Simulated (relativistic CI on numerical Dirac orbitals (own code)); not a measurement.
## Energy levels of Md4+

Calculated at this level of theory: Dirac-Coulomb-Breit CI, KLI orbitals optimised for each configuration, model QED (radiative potential, 1s self-energy scaled to tabulated hydrogen-like ionisation energies), valence Slater integrals scaled by 0.75 (own radial code, finite nucleus).

CI space (outside the closed core [Rn]): 5f11.

The lowest level is 5f11 4I°_15/2, with 88 % of that term; Hund's rules for 5f11 give 4I° with J = 15/2, in agreement.

| No. | Configuration | Term | J | E (eV) | % | Next component (%) | jj configuration (%) |
| --- | --- | --- | --- | --- | --- | --- | --- |
| 1 | 5f11 | 4I° | 15/2 | 0.0000 | 88 | 12 2K° | 5f7/2^5 (90) |
| 2 | 5f11 | 2G° | 9/2 | 1.0789 | 43 | 36 4F° | 5f7/2^5 (98) |
| 3 | 5f11 | 2H° | 11/2 | 1.3627 | 54 | 26 4G° | 5f7/2^5 (85) |
| 4 | 5f11 | 2P° | 3/2 | 1.7190 | 36 | 31 2D° | 5f7/2^5 (96) |
| 5 | 5f11 | 4I° | 13/2 | 1.8385 | 96 | 3 2K° | 5f5/2^5 5f7/2^6 (96) |
| 6 | 5f11 | 2D° | 5/2 | 2.7041 | 51 | 33 4F° | 5f7/2^5 (74) |
| 7 | 5f11 | 2H° | 9/2 | 2.7589 | 34 | 33 4F° | 5f5/2^5 5f7/2^6 (94) |
| 8 | 5f11 | 4G° | 11/2 | 3.0436 | 48 | 44 4I° | 5f5/2^5 5f7/2^6 (73) |
| 9 | 5f11 | 4F° | 7/2 | 3.0812 | 79 | 10 2F° | 5f5/2^5 5f7/2^6 (72) |
| 10 | 5f11 | 4S° | 3/2 | 3.3072 | 47 | 28 4F° | 5f5/2^5 5f7/2^6 (96) |
| 11 | 5f11 | 2G° | 7/2 | 3.3502 | 38 | 29 4G° | 5f7/2^5 (53) |
| 12 | 5f11 | 2K° | 15/2 | 3.5091 | 73 | 15 2L° | 5f5/2^5 5f7/2^6 (85) |
| 13 | 5f11 | 4G° | 9/2 | 3.7181 | 64 | 17 4F° | 5f5/2^5 5f7/2^6 (92) |
| 14 | 5f11 | 2D° | 5/2 | 4.1418 | 42 | 26 4D° | 5f5/2^5 5f7/2^6 (75) |
| 15 | 5f11 | 2P° | 1/2 | 4.2795 | 84 | 16 4D° | 5f5/2^5 5f7/2^6 (98) |
| 16 | 5f11 | 2H° | 11/2 | 4.3569 | 53 | 36 4I° | 5f5/2^4 5f7/2^7 (75) |
| 17 | 5f11 | 2K° | 13/2 | 4.4012 | 52 | 47 2I° | 5f5/2^5 5f7/2^6 (90) |
| 18 | 5f11 | 4D° | 3/2 | 4.6420 | 28 | 27 4F° | 5f5/2^5 5f7/2^6 (75) |
| 19 | 5f11 | 4G° | 5/2 | 4.7353 | 48 | 22 2F° | 5f5/2^5 5f7/2^6 (90) |
| 20 | 5f11 | 4D° | 7/2 | 4.7841 | 74 | 10 2G° | 5f5/2^5 5f7/2^6 (80) |
| 21 | 5f11 | 4I° | 9/2 | 4.7923 | 43 | 24 4G° | 5f5/2^4 5f7/2^7 (80) |
| 22 | 5f11 | 2I° | 11/2 | 4.7937 | 53 | 31 2H° | 5f5/2^5 5f7/2^6 (86) |
| 23 | 5f11 | 2L° | 17/2 | 4.8986 | 100 |  | 5f5/2^5 5f7/2^6 (100) |
| 24 | 5f11 | 2G° | 7/2 | 5.6092 | 47 | 43 4G° | 5f5/2^4 5f7/2^7 (91) |
| 25 | 5f11 | 2D° | 5/2 | 5.7084 | 47 | 32 4F° | 5f5/2^4 5f7/2^7 (93) |
| 26 | 5f11 | 2H° | 9/2 | 5.7762 | 78 | 21 2G° | 5f5/2^5 5f7/2^6 (80) |
| 27 | 5f11 | 4D° | 3/2 | 5.9136 | 31 | 23 2P° | 5f5/2^4 5f7/2^7 (78) |
| 28 | 5f11 | 2I° | 13/2 | 6.0863 | 53 | 44 2K° | 5f5/2^4 5f7/2^7 (87) |
| 29 | 5f11 | 2D° | 3/2 | 6.6833 | 42 | 23 2P° | 5f5/2^4 5f7/2^7 (86) |
| 30 | 5f11 | 2L° | 15/2 | 6.7226 | 84 | 15 2K° | 5f5/2^4 5f7/2^7 (94) |

Energies count from the lowest computed level; ° marks odd parity. Filled j subshells are mostly left out of the jj labels.

The mean weight of the leading LS term, summed over parents, in these 30 levels is 57 %, and that of the leading jj configuration (from the same eigenvectors) 85 %, so jj coupling describes them better and the LS labels are nominal.

One configuration and one scale for all Slater integrals: terms of lower spin can come out thousands of cm⁻¹ low, and their order can be wrong.

LS names give the leading component of a level, which can be under half, so a name can repeat, a term be missing and a line seem to break the LS rules.

Time and hardware: the run behind this needed 0.2 s of wall time on one thread (processor not recorded).
